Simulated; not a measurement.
Ionisation of the americium ion Am+, [Rn] 5f7 7s1, to [Rn] 5f7 as the strength of local exchange is varied. Calculated with a radial shooting solver on a logarithmic mesh with Libxc functionals: scalar-relativistic Kohn-Sham, Slater X-alpha exchange (alpha = 2/3 is LDA exchange), no correlation, spin-polarised, spherical densities, point nucleus; open shells are filled with parallel spins first (spin-orbit coupling, left out, can overturn this in heavy ions).

| alpha | E(Am+) (hartree) | exchange (hartree) | IE (eV) | -e of the level emptied (eV) | <r> of it (bohr) |
|---|---|---|---|---|---|
| 0.621 | -30332.5591 | -442.5855 | 11.552 | 8.845 (7s) | 3.728 |
| 0.632 | -30340.4676 | -450.5496 | 11.617 | 8.912 (7s) | 3.719 |
| 0.667 | -30365.6457 | -475.9184 | 11.824 | 9.128 (7s) | 3.689 |
| 0.712 | -30398.0500 | -508.5988 | 12.095 | 9.410 (7s) | 3.652 |
| 0.799 | -30460.8017 | -571.9827 | 12.629 | 9.973 (7s) | 3.581 |
| 0.996 | -30603.3964 | -716.4878 | 13.888 | 11.316 (7s) | 3.431 |
| x | -30604.1220 | -717.2247 | 13.894 | 11.323 (7s) | 3.430 |

Which alpha was used in the last row?

Answer. alpha = 0.997. NIST Atomic Spectra Database: 11.7 +/- 0.4 eV (semi-empirical). The Delta-SCF value meets it near alpha = 0.65. Open shells are spherical and high-spin; term and fine-structure splittings are not resolved. Spin-orbit splitting is averaged out at the scalar-relativistic level.

Timing: 14 timed runs behind this took 0.49 to 0.58 s of wall time each (median 0.52 s), on one thread (processor not recorded).
